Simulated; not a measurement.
Species: Rg14+. Configuration: [Xe] 4f14 5d10 5f14 6s1 6p4 (not the ground configuration).

All-electron calculation, scalar-relativistic Kohn-Sham, LDA (Slater exchange, Perdew-Wang correlation), spin-polarised, spherical densities, finite nucleus; open shells are filled with parallel spins first (spin-orbit coupling, left out, can overturn this in heavy ions); Fermi nuclear charge, rms radius 6.05 fm (estimated from 0.836 A^(1/3) + 0.57 fm). Program: a radial shooting solver on a logarithmic mesh with Libxc functionals.

Energy parts (eV):
| part | energy |
|---|---|
| total | -1243545.60 |
| kinetic | 1632224.89 |
| electron-nucleus | -3278647.23 |
| Hartree | 420291.00 |
| exchange-correlation | -17414.26 |

Orbitals (lengths in bohr, moments of r in powers of bohr; <r^-3> diverges for s and p1/2):
orbital  occ.  eigenvalue (eV)       <r>  <r^-3>
1s up       1        -187599.4  0.009989       -
1s down     1        -187598.9  0.009989       -
2s up       1        -38212.20   0.04193       -
2s down     1        -38211.95   0.04193       -
2p up       3        -28979.27   0.04206  111100
2p down     3        -28978.99   0.04206  111100
3s up       1        -10389.79    0.1094       -
3s down     1        -10389.56    0.1094       -
3p up       3        -7923.150    0.1187   29110
3p down     3        -7922.919    0.1187   29110
3d up       5        -6392.786    0.1095    2592
3d down     5        -6392.561    0.1095    2592
4s up       1        -3121.156    0.2333       -
4s down     1        -3120.837    0.2333       -
4p up       3        -2322.383    0.2613    8419
4p down     3        -2322.038    0.2612    8420
4d up       5        -1740.180    0.2697   706.0
4d down     5        -1739.816    0.2697   706.1
4f up       7        -1195.014    0.2562   165.7
4f down     7        -1194.672    0.2562   165.7
5s up       1        -978.0660    0.4605       -
5s down     1        -977.4694    0.4604       -
5p up       3        -711.3679    0.5316    2410
5p down     3        -710.6797    0.5312    2413
5d up       5        -499.4106    0.5987   178.6
5d down     5        -498.4440    0.5976   179.3
5f up       7        -303.7712    0.7022   31.23
5f down     7        -302.2484    0.6990   31.55
6s up       1        -361.1475    0.9120       -
6s down     0        -358.3248    0.9103       -
6p up       3        -281.4547     1.076   604.4
6p down     1        -278.3189     1.077   604.5

The highest occupied level is 6p down at -278.32 eV. The configuration is held as typed, so some empty levels lie below it. Spin moment in Bohr magnetons: 3. The density falls to 0.001 e/bohr^3 at r = 2.19 bohr. Summed over all electrons, <r^2> = 23.14 bohr^2, which gives a Langevin (diamagnetic) susceptibility term of -18.3 x 10^-6 cm^3/mol. The electron density at the nucleus is 3.677e+07 e/bohr^3 (large components only).

The calculation behind this took 0.45 s on one thread (processor not recorded).
